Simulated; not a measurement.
A set of 12 reactions (ligand exchange), with CCSD(T)/CBS values in kJ/mol:

```tsv
reaction	ΔE
`BN([SiH2]C)[SiH](C)C` + `CNC` → `CN(C)[SiH](C)C` + `BN[SiH2]C`	4.9
`C/[C]([GaH2])=C\[S][AlH2]` + `[OH][AlH2]` → `[AlH2][O][GaH2]` + `C/C=C\[S][AlH2]`	-80.2
`NB(O)NCF` + CH₃NH₂ → `CNB(N)O` + `NCF`	-4.8
`C/[C]([GaH2])=C\[S][AlH2]` + `[OH][SbH2]` → `[GaH2][O][SbH2]` + `C/C=C\[S][AlH2]`	-79.1
`[CH3][GeH2][O]C=O` + `N=CO` → `[CH3][GeH2]/[N]=C\O` + `O=CO`	45.1
`O[SiH](O)N[SiH](F)F` + HBr → `F[SiH](F)Br` + `N[SiH](O)O`	-10.7
`FB[Si](Cl)(Cl)Cl` + H₂Te → `Cl[Si](Cl)(Cl)[TeH]` + `BF`	-82.2
`BC(F)[SiH2]F` + `C=C(N)O` → `BOC(=C)N` + `FC[SiH2]F`	-108.1
`C#CN[SiH3]` + `OB(S)Cl` → `[SiH3]OB(S)Cl` + `C#CN`	-33.8
`B[S][Al]([F])[F]` + `O[SiH3]` → `[F][Al]([F])[O][SiH3]` + `BS`	-46.6
`[Cl][GeH2][SiH2]Br` + `N[SiH3]` → `[SiH3]N[SiH2]Br` + `[Cl][GeH3]`	-58.1
`O[SiH2][SiH]1CO1` + HI → `I[SiH]1CO1` + `O[SiH3]`	-94.1
```

Isolated molecules relaxed with PBE0-D4/def2-TZVP; ΔE leaves out vibrations. CBS: MP2 limit from def2 TZ/QZ plus the TZ coupled-cluster correction, frozen cores. This one scheme is used for every species. Double bonds are as drawn, so ΔE can hold a change between cis and trans. Functionals use def2-TZVPP. B3LYP here is the variant with VWN-RPA as its local correlation; programs differ in this. def2 core potentials past Kr. For Br, Ga, Ge, I, Sb, Te outer-core shells are correlated without core-valence functions, which leaves a few kJ/mol of doubt a bond. Scalar relativity is left out up to krypton. One conformer a species, not always the lowest. Close contacts that the SMILES don't draw, and that count in the energies: H···Al 1.92 Å in `B[S][Al]([F])[F]`.

(1) Give the mean, mean absolute and largest difference (level minus CCSD(T)/CBS, kJ/mol) for: PBE-D4, ωB97X-V, B2PLYP, PBE, r2SCAN, PBE0, B3LYP, HF/def2-TZVPP, MP2/def2-TZVPP, SCS-MP2/def2-TZVPP, CCSD(T)/def2-TZVPP, HF/CBS(def2), MP2/CBS(def2), CCSD/CBS(def2). (Best estimate.)

The largest T1 diagnostic in the set is 0.016, for `O=CO` (customary mark 0.02).

CCSD(T)/CBS is a level of theory with its own doubt, and the functionals carry their triple-zeta basis error, so these figures describe this set and don't rank the functionals.

Answers

(1) Computed: 
```tsv
level	mean	mean absolute	largest
PBE-D4	5.8	8.1	19.5
ωB97X-V	0.6	4.5	11.1
B2PLYP	-2.5	4.4	-12.1
PBE	4.5	8.5	17.3
r2SCAN	1.1	5.0	-10.5
PBE0	2.5	6.5	12.0
B3LYP	-1.6	6.3	16.1
HF/def2-TZVPP	-8.5	12.7	-38.6
MP2/def2-TZVPP	-2.9	3.4	-7.3
SCS-MP2/def2-TZVPP	-3.8	4.4	-11.5
CCSD(T)/def2-TZVPP	0.5	3.8	10.9
HF/CBS(def2)	-9.3	13.6	-40.5
MP2/CBS(def2)	-3.4	4.3	-18.2
CCSD/CBS(def2)	-1.0	1.7	-6.8
```

Wall times of runs on species here (2 to 21 atoms): PBE-D4/def2-TZVPP single point (45 runs), 0.3 to 9.5 s each on 2 to 4 threads, plus one NVIDIA H100 GPU for 4 of the runs; wB97X-V/def2-TZVPP single point (45 runs), 0.75 to 14 s each on 2 to 4 threads, plus one NVIDIA H100 GPU for 4 of the runs; PBE0-D4/def2-TZVP relaxation (45 runs), 1.4 s to 2 min each on 2 to 4 threads, plus one NVIDIA H100 GPU for 4 of the runs; PBE0-D4/def2-TZVP vibrational analysis (37 runs), 1.5 s to 3.8 min each on 2 to 4 threads, plus one NVIDIA H100 GPU for one of the runs. They ran on various AMD EPYC, Arm Neoverse and Intel Xeon processors (where recorded). Some hosts and some GPUs were shared with other jobs. The program was a development build.
